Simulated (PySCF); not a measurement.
# Effect of structural changes

Method used: PySCF, TDDFT CAM-B3LYP/def2-SVPD circular dichroism and optical rotation, one conformer, gas phase. Geometry: GFN2-xTB.

Each molecule in one low-energy conformer. The parent is F[C@@H]1[C@H](Br)[C@@H]1C(Cl)Cl.

The molecule is flexible and this is one conformer; a measurement averages over conformers. The calculation is non-relativistic, which matters for the atoms heavier than Zn.

Problem. How does the specific rotation at 589.3 nm (origin-invariant length gauge) change along this series?
- F[C@@H]1[C@H](Br)[C@@H]1C(Cl)Cl (base)
- F[C@H]1[C@@H](Br)[C@@H]1C(Cl)Cl (diastereomer)
- F[C@H]1[C@H](Br)[C@@H]1C(Cl)Cl (diastereomer)
- F[C@@H]1[C@@H](Br)[C@@H]1C(Cl)Cl (diastereomer)

Solution. 
| molecule | [α]589 (deg dm⁻¹ (g/mL)⁻¹) | S1 (eV) | R(S1), velocity form (10⁻⁴⁰ esu² cm²) |
| --- | --- | --- | --- |
| F[C@@H]1[C@H](Br)[C@@H]1C(Cl)Cl | +102.7 | 5.77 | +1.3 |
| F[C@H]1[C@@H](Br)[C@@H]1C(Cl)Cl | -21.5 | 5.82 | -2.3 |
| F[C@H]1[C@H](Br)[C@@H]1C(Cl)Cl | +74.3 | 5.91 | +0.9 |
| F[C@@H]1[C@@H](Br)[C@@H]1C(Cl)Cl | -5.5 | 5.83 | +3.2 |

The specific rotation at 589.3 nm (origin-invariant length gauge) is lowest for F[C@H]1[C@@H](Br)[C@@H]1C(Cl)Cl and highest for F[C@@H]1[C@H](Br)[C@@H]1C(Cl)Cl.

Timing: 4 timed runs behind this (inputs of 12 atoms) took 2.1 to 2.2 min of wall time each, on one thread of Arm Neoverse V2. The hosts were shared, so the times are rough.
